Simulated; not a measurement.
Total energies of C8H18O, SMILES `CC(C)COC(C)(C)C`.

Z-matrix (Å, degrees):
```
C
C 1 1.520
H 1 1.091 2 111.0
H 1 1.095 2 110.5 3 -119.9
H 1 1.093 2 111.1 3 120.7
C 2 1.518 1 111.3 3 56.4
C 2 1.521 1 111.5 3 179.4
H 2 1.097 1 108.5 3 -60.9
O 6 1.404 2 108.8 1 -62.4
H 6 1.101 2 108.9 1 59.2
H 6 1.099 2 109.4 1 176.4
H 7 1.092 2 111.0 1 57.8
H 7 1.093 2 111.7 1 178.2
H 7 1.095 2 110.9 1 -61.5
C 9 1.427 6 117.9 2 169.4
C 15 1.524 9 111.3 6 55.0
C 15 1.525 9 110.6 6 -68.6
C 15 1.519 9 103.9 6 173.4
H 16 1.092 15 110.1 9 172.3
H 16 1.093 15 110.4 9 52.8
H 16 1.092 15 111.9 9 -68.2
H 17 1.092 15 110.1 9 -53.9
H 17 1.092 15 110.2 9 -173.5
H 17 1.092 15 112.0 9 67.0
H 18 1.092 15 110.1 9 58.5
H 18 1.092 15 110.2 9 -60.8
H 18 1.092 15 110.8 9 178.7
```

The species carries charge 0 and has multiplicity 1. Geometry: relaxed with PBE0-D4/def2-TZVP. It is one conformer, not always the lowest. Basis def2-TZVPP.

RPA on PBE orbitals: Hartree–Fock energy of these orbitals -388.34549 Eh, correlation -2.74274 Eh (frozen core).

```csv
functional,energy without D4 (Eh),D4 term (kJ/mol)
LDA (SPW92),-387.52789,–
PBE,-390.52758,-60.9
revPBE,-390.92743,-200.2
BLYP,-390.84734,-132.3
r2SCAN,-390.82921,-17.5
B97M-V,-391.05989,–
PBE0,-390.59233,-51.8
B3LYP,-391.08139,-95.1
r2SCANh,-390.81543,-18.2
r2SCAN0,-390.79660,-19.8
HSE06 (plane-wave form),-390.56845,-47.9
BHLYP,-390.82205,-65.5
CAM-B3LYP,-390.85571,-51.8
LC-ωPBE,-390.83687,–
ωB97X-V,-390.96234,–
ωB97M-V,-390.85982,–
B2PLYP,-390.70757,–
PBE-QIDH,-390.54789,–
```

B3LYP takes the VWN-RPA correlation (the form of Gaussian; ORCA's B3LYP/G). HSE06 is the plane-wave form, built on full-range PBE exchange. The double hybrids freeze the cores in their second-order part.

LC-ωPBE has ω = 0.4 bohr⁻¹.

Wall-clock times of runs on this molecule (27 atoms): B97M-V/def2-TZVPP single point, 3.3 s; LC-wPBE/def2-TZVPP single point, 4.4 s; wB97X-V/def2-TZVPP single point, 6.5 s; PBE0-D4/def2-TZVPP single point, 8.5 s; wB97M-V/def2-TZVPP single point, 9 s; PBE0-D4/def2-TZVP relaxation, 27 s. They ran on one NVIDIA H100 GPU, with 4 threads of AMD EPYC 7R13. The hosts and some GPUs were shared, and the program was a development build.
